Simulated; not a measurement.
Consider the ligand exchange at a Ge–Br bond: `[CH3][GeH2][Br]` + `N=CO` → `[CH3][GeH2]/[N]=C\O` + HBr.

Program: an electronic-structure code. Geometries: PBE0-D4/def2-TZVP. ΔE: electronic, gas phase. CCSD(T)/CBS is the MP2 limit (def2-TZVPP, def2-QZVPP) plus CCSD(T) − MP2 in def2-TZVPP, frozen cores. This one scheme is used for every species. Functionals use def2-TZVPP. B3LYP here is the variant with VWN-RPA as its local correlation; programs differ in this. For Br, Ge outer-core shells are correlated without core-valence functions, which leaves a few kJ/mol of doubt a bond. Scalar relativity is left out up to krypton. Each species was taken in one conformer, which may not be the lowest.

`[CH3][GeH2][Br]`:

```xyz
8

C     0.836    0.453   -0.501
Ge   -0.783   -0.193    0.352
Br   -0.320   -2.275    1.263
H     1.142   -0.240   -1.285
H     1.635    0.533    0.235
H     0.655    1.435   -0.943
H    -1.934   -0.407   -0.642
H    -1.232    0.695    1.522
```

`N=CO`:

```xyz
6

N    -0.237    1.008    0.058
C     0.076   -0.199    0.225
O     0.159   -1.059   -0.794
H    -0.251    1.511    0.939
H     0.314   -0.699    1.167
H    -0.060   -0.562   -1.595
```

`[CH3][GeH2]/[N]=C\O`:

Z-matrix (Å, degrees):
```
C
Ge 1 1.941
H 1 1.091 2 110.7
H 1 1.090 2 109.2 3 120.2
H 1 1.090 2 110.0 3 -120.5
N 2 1.849 1 107.1 3 -175.5
H 2 1.560 1 110.1 3 62.3
H 2 1.537 1 112.5 3 -58.2
C 6 1.254 2 125.7 1 -125.6
O 9 1.349 6 129.9 2 -0.8
H 9 1.093 6 121.4 2 179.2
H 10 0.968 9 109.0 6 0.5
```

HBr:

Cartesian coordinates in Å:
```
Br -0.097 -0.205 0.673
H 0.097 0.205 -0.673
```

CCSD(T)/CBS gives +0.92 eV.

Problem. Another level gave +0.99 eV. Which?
A. CCSD(T)/def2-TZVPP
B. B3LYP/def2-TZVPP
C. PBE-D4/def2-TZVPP
D. HF/def2-TZVPP

Solution. B. B3LYP 0.99, PBE-D4 0.93, HF/def2-TZVPP 1.12, CCSD(T)/def2-TZVPP 0.88 eV.

Largest T1 diagnostic among the species: 0.014.

The D4 term adds −0.05 eV with B3LYP and −0.03 eV with PBE0; it sums over pairs of atoms, weighted by their polarisabilities, and B3LYP, whose exchange is more repulsive, gets the larger term. In def2-TZVPP, CCSD(T) changes the Hartree–Fock value by −0.24 eV (the triples alone add −0.04 eV) and MP2 changes it by −0.22 eV.

CCSD(T)/CBS has its own doubt, a few kJ/mol and more with outer-core shells, so smaller differences from it don't rank the levels.

Wall-clock times of runs on species here (2 to 12 atoms): PBE-D4/def2-TZVPP single point (4 runs), 0.55 to 3.1 s each on 2 to 4 threads; PBE0-D4/def2-TZVPP single point (4 runs), 0.5 to 3.9 s each on 2 to 4 threads; PBE0-D4/def2-TZVP relaxation (4 runs), 2.5 to 45 s each on 2 to 4 threads; MP2/def2-QZVPP single point (2 runs), 16 to 45 s each on 4 threads; CCSD(T)/def2-TZVPP single point (4 runs), 0.89 s to 6.6 min each on 2 to 4 threads; CCSD(T)/def2-QZVPP single point (2 runs), 6.5 s to 9.2 min each on 2 threads. They ran on various AMD EPYC and Arm Neoverse processors. The hosts were shared, so the times are rough. The program was a development build.
